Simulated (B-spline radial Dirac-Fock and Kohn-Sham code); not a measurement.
## Elastic and transport cross sections of thorium for positrons

Model: relativistic (Dirac) partial waves in the static field of the Dirac-Fock atom, without polarisation or absorption potentials. Program: an atomic code on a B-spline grid. Below a few hundred eV the neglected polarisation potential matters, most of all at small angles. σ_tr1 and σ_tr2 weight the cross section with 1 − P₁ and 1 − P₂ of cos θ; "backward" is the share scattered beyond 90°.

```csv
energy (eV),σ (a₀²),σ_tr1 (a₀²),σ_tr2 (a₀²),σ/σ_tr1,backward (%)
131,35.9,5.58,9.75,6.44,4.3
144,34.8,5.20,9.13,6.68,4.1
246,28.5,3.44,6.19,8.27,3.1
265,?,?,?,?,?
447,22.4,2.11,3.88,10.6,2.3
824,17.2,1.24,2.34,13.9,1.7
842,17.0,1.22,2.29,14.0,1.7
2150,10.8,0.501,0.986,21.6,0.98
2730,9.59,0.395,0.783,24.3,0.85
10800,4.45,0.0879,0.188,50.6,0.33
11500,4.29,0.0815,0.175,52.6,0.31
12300,4.12,0.0751,0.162,54.8,0.30
67000,1.44,0.00762,0.0184,190,0.054
75300,1.34,0.00641,0.0156,210,0.047
108000,1.09,0.00374,0.00931,290,0.030
117000,1.04,0.00332,0.00830,312,0.027
```

**Question.** Fill in the row for 265 eV.

**Answer.** σ = 27.7 a₀², σ_tr1 = 3.24 a₀², σ_tr2 = 5.85 a₀², σ/σ_tr1 = 8.53, backward 3.0 %. The ratio σ/σ_tr1 is roughly the number of elastic collisions that randomise the direction.

Values without a named source are computed, but for edge energies of neutral atoms, which are taken from tables.
